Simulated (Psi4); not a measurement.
H8Al2N2, singlet, geometry from GFN2-xTB (such geometries of metal compounds can be far from the true shape); CCSD/6-31G (Psi4).

The Psi4 input:
```
memory 2 GB

molecule mol {
0 1
Al    1.399493   -0.054265   -0.082748
Al   -1.401114    0.052967   -0.049454
N     0.053378    1.372656    0.069067
H     0.076608    2.174809   -0.560434
H     0.079746    1.767903    1.014101
H     2.233194   -0.072631    1.225117
H     2.028186   -0.092765   -1.492921
N    -0.051338   -1.371023    0.097289
H    -0.089804   -2.185373   -0.515584
H    -0.054429   -1.747634    1.050264
H    -2.202497    0.097205    1.277850
H    -2.064208    0.063927   -1.444270
}

set {
  basis 6-31g
  reference rhf
  puream true
}

energy('ccsd')
print_variables()
```

What the program printed (banner, timings and long lists left out):

```
   => Loading Basis Set <=

    Name: 6-31G
    Role: ORBITAL
    Keyword: BASIS

         ---------------------------------------------------------
                                   SCF
               by Justin Turney, Rob Parrish, Andy Simmonett
                          and Daniel G. A. Smith
                              RHF Reference
         ---------------------------------------------------------

  ==> Geometry <==

    Molecular point group: c1
    Full point group: C1

    Geometry (in Angstrom), charge = 0, multiplicity = 1:

       Center              X                  Y                   Z               Mass
    ------------   -----------------  -----------------  -----------------  -----------------
         AL           1.399585429805    -0.054190899079    -0.075205567700    26.981538530000
         AL          -1.401021570195     0.053041100921    -0.041911567700    26.981538530000
         N            0.053470429805     1.372730100921     0.076609432300    14.003074004430
         H            0.076700429805     2.174883100921    -0.552891567700     1.007825032230
         H            0.079838429805     1.767977100921     1.021643432300     1.007825032230
         H            2.233286429805    -0.072556899079     1.232659432300     1.007825032230
         H            2.028278429805    -0.092690899079    -1.485378567700     1.007825032230
         N           -0.051245570195    -1.370948899079     0.104831432300    14.003074004430
         H           -0.089711570195    -2.185298899079    -0.508041567700     1.007825032230
         H           -0.054336570195    -1.747559899079     1.057806432300     1.007825032230
         H           -2.202404570195     0.097279100921     1.285392432300     1.007825032230
         H           -2.064115570195     0.064001100921    -1.436727567700     1.007825032230

  Running in c1 symmetry.

  Rotational constants: A =      0.21263  B =      0.12484  C =      0.08735 [cm^-1]
  Rotational constants: A =   6374.36209  B =   3742.73582  C =   2618.70724 [MHz]
  Nuclear repulsion =  219.409070451369615

  Charge       = 0
  Multiplicity = 1
  Electrons    = 48
  Nalpha       = 24
  Nbeta        = 24

  ==> Algorithm <==

  SCF Algorithm Type is PK.
  DIIS enabled.
  MOM disabled.
  Fractional occupation disabled.
  Guess Type is SAD.
  Energy threshold   = 1.00e-08
  Density threshold  = 1.00e-08
  Integral threshold = 1.00e-12

  ==> Primary Basis <==

  Basis Set: 6-31G
    Blend: 6-31G
    Number of shells: 40
    Number of basis functions: 60
    Number of Cartesian functions: 60
    Spherical Harmonics?: true
    Max angular momentum: 1

  ==> Integral Setup <==

  Using in-core PK algorithm.
   Calculation information:
      Number of atoms:                  12
      Number of AO shells:              40
      Number of primitives:            112
      Number of atomic orbitals:        60
      Number of basis functions:        60

      Integral cutoff                 1.00e-12
      Number of threads:                 1

  Performing in-core PK
  Using 3350730 doubles for integral storage.
  We computed 315803 shell quartets total.
  Whereas there are 336610 unique shell quartets.

  ==> DiskJK: Disk-Based J/K Matrices <==

    J tasked:                  Yes
    K tasked:                  Yes
    wK tasked:                  No
    Schwarz Cutoff:          1E-12

  Minimum eigenvalue in the overlap matrix is 1.2990212411E-02.
  Reciprocal condition number of the overlap matrix is 2.3440905449E-03.
    Using symmetric orthogonalization.

  ==> Pre-Iterations <==

  SCF Guess: Superposition of Atomic Densities via on-the-fly atomic UHF (no occupation information).

   -------------------------
    Irrep   Nso     Nmo
   -------------------------
     A         60      60
   -------------------------
    Total      60      60
   -------------------------

  ==> Iterations <==

                        Total Energy        Delta E     RMS |[F,P]|

   @RHF iter SAD:  -596.41422692078322   -5.96414e+02   0.00000e+00
   @RHF iter   1:  -597.26656100762921   -8.52334e-01   8.77825e-03 DIIS/ADIIS
   @RHF iter   2:  -597.37184728810314   -1.05286e-01   4.76944e-03 DIIS/ADIIS
   @RHF iter   3:  -597.40758630183382   -3.57390e-02   5.62527e-04 DIIS/ADIIS
   @RHF iter   4:  -597.40842610288757   -8.39801e-04   6.46999e-05 DIIS
   @RHF iter   5:  -597.40844231969822   -1.62168e-05   1.21753e-05 DIIS
   @RHF iter   6:  -597.40844306885265   -7.49154e-07   2.13108e-06 DIIS
   @RHF iter   7:  -597.40844309540444   -2.65518e-08   3.95355e-07 DIIS
   @RHF iter   8:  -597.40844309618603   -7.81597e-10   5.60127e-08 DIIS
   @RHF iter   9:  -597.40844309620252   -1.64846e-11   8.57379e-09 DIIS
  Energy and wave function converged.

  ==> Post-Iterations <==

    Orbital Energies [Eh]
    ---------------------

    Doubly Occupied:

[...]
    Virtual:

[...]
    Final Occupation by Irrep:
              A
    DOCC [    24 ]
    NA   [    24 ]
    NB   [    24 ]

  @RHF Final Energy:  -597.40844309620252

   => Energetics <=

    Nuclear Repulsion Energy =            219.4090704513696153
    One-Electron Energy =               -1264.2441891622424919
    Two-Electron Energy =                 447.4266756146703869
    Total Energy =                       -597.4084430962025181

Computation Completed

Properties will be evaluated at   0.000000,   0.000000,   0.000000 [a0]

Properties computed using the SCF density matrix

 Multipole Moments:

 ------------------------------------------------------------------------------------
     Multipole            Electronic (a.u.)      Nuclear  (a.u.)        Total (a.u.)
 ------------------------------------------------------------------------------------

 L = 1.  Multiply by 2.5417464519 to convert [e a0] to [Debye]
 Dipole X            :         -0.0051445            0.0083897            0.0032451
 Dipole Y            :         -0.0041190            0.0067177            0.0025986
[...]
	Two-electron integral transformation complete.
	(OV|OV)...
	Starting second half-transformation.
	Two-electron integral transformation complete.
	(OV|VV)...
	Starting second half-transformation.
	Two-electron integral transformation complete.
	(VV|OO)...
	Starting first half-transformation.
	Sorting half-transformed integrals.
	First half integral transformation complete.
	Starting second half-transformation.
	Two-electron integral transformation complete.
	(VV|OV)...
	Starting second half-transformation.
	Two-electron integral transformation complete.
	(VV|VV)...
	Starting second half-transformation.
	Two-electron integral transformation complete.
	Frozen core energy     =      0.00000000000000

	Size of irrep 0 of <ab|cd> integrals:      1.680 (MW) /     13.437 (MB)
	Total:                                     1.680 (MW) /     13.437 (MB)

	Size of irrep 0 of <ia|bc> integrals:      1.120 (MW) /      8.958 (MB)
	Total:                                     1.120 (MW) /      8.958 (MB)

	Size of irrep 0 of tijab amplitudes:       0.746 (MW) /      5.972 (MB)
	Total:                                     0.746 (MW) /      5.972 (MB)

	Nuclear Rep. energy          =    219.40907045136962
	SCF energy                   =   -597.40844309620252
	One-electron energy          =  -1264.24419033417871
	Two-electron energy          =    447.42667678660558
	Reference energy             =   -597.40844309620343

            **************************
            *                        *
            *        CCENERGY        *
            *                        *
            **************************

    Nuclear Rep. energy (wfn)     =  219.409070451369615
    SCF energy          (wfn)     = -597.408443096202518
    Reference energy    (file100) = -597.408443096203428

    Input parameters:
    -----------------
    Wave function   =     CCSD
    Reference wfn   =     RHF
    Brueckner       =     No
    Maxiter         =     50
    R_Convergence   =     1.0e-07
    E_Convergence   =     1.0e-06
    Restart         =     Yes
    DIIS            =     Yes
    AO Basis        =     NONE
    ABCD            =     NEW
    Cache Level     =     2
    Cache Type      =     LOW
    Print Level     =     1
    Num. of threads =     1
    # Amps to Print =     10
    Print MP2 Amps? =     No
    Analyze T2 Amps =     No
    Print Pair Ener =     No
    Local CC        =     No
    SCS-MP2         =     False
    SCSN-MP2        =     False
    SCS-CCSD        =     False

MP2 correlation energy -0.3137258049318248
                Solving CC Amplitude Equations
                ------------------------------
  Iter             Energy              RMS        T1Diag      D1Diag    New D1Diag    D2Diag
  ----     ---------------------    ---------   ----------  ----------  ----------   --------
     0        -0.313725804931825    0.000e+00    0.000000    0.000000    0.000000    0.102170
     1        -0.335362286929603    6.957e-02    0.005220    0.019935    0.019935    0.111729
     2        -0.350731354188564    2.628e-02    0.006910    0.024911    0.024911    0.121141
     3        -0.352674542221613    7.119e-03    0.007757    0.028725    0.028725    0.123212
     4        -0.352723263493924    1.831e-03    0.007895    0.029265    0.029265    0.123438
     5        -0.352761472030869    4.781e-04    0.007933    0.029523    0.029523    0.123473
     6        -0.352761477742861    1.360e-04    0.007942    0.029591    0.029591    0.123468
     7        -0.352759437476681    3.518e-05    0.007942    0.029604    0.029604    0.123465
     8        -0.352759730650686    1.084e-05    0.007943    0.029610    0.029610    0.123464
     9        -0.352759728695898    2.733e-06    0.007943    0.029610    0.029610    0.123464
    10        -0.352759651795368    8.262e-07    0.007943    0.029610    0.029610    0.123464
    11        -0.352759668832834    2.634e-07    0.007943    0.029610    0.029610    0.123464
    12        -0.352759669653065    7.156e-08    0.007943    0.029610    0.029610    0.123464

    Iterations converged.

    Largest TIA Amplitudes:
             19   2         0.0273653538
             17  12         0.0152493036
             18   8         0.0114392096
             20   4        -0.0108366988
             22   7        -0.0099649466
             21   3        -0.0099158658
             19  16        -0.0093800798
             22   5        -0.0089572079
             20  11         0.0083850573
             16   9         0.0078453955

    Largest TIjAb Amplitudes:
     20  20  11  11        -0.0215710712
     21  21  12  12        -0.0215080262
     16  16   9   9        -0.0213492092
     22  22  11  11        -0.0201754234
     23  23  12  12        -0.0194068978
     22  22  12  12        -0.0191567027
     20  20  12  12        -0.0190070949
     18  18  19  19        -0.0189055770
     21  21  11  11        -0.0186202925
     19  19  22  22        -0.0183639355

    SCF energy       (wfn)                    = -597.408443096202518
    Reference energy (file100)                = -597.408443096203428

    Opposite-spin MP2 correlation energy      =   -0.249641577069887
    Same-spin MP2 correlation energy          =   -0.064084227861938
    Singles MP2 correlation energy            =   -0.000000000000000
    MP2 correlation energy                    =   -0.313725804931825
      * MP2 total energy                      = -597.722168901135205

    Opposite-spin CCSD correlation energy     =   -0.297915898002882
    Same-spin CCSD correlation energy         =   -0.054843771650183
    Singles CCSD correlation energy           =    0.000000000000000
    CCSD correlation energy                   =   -0.352759669653065
      * CCSD total energy                     = -597.761202765856524

  Variable Map:
  ----------------------------------------------------------------------------
[...]
  Array Variable Map:
  ----------------------------------------------------------------------------
[...]
[...]
```
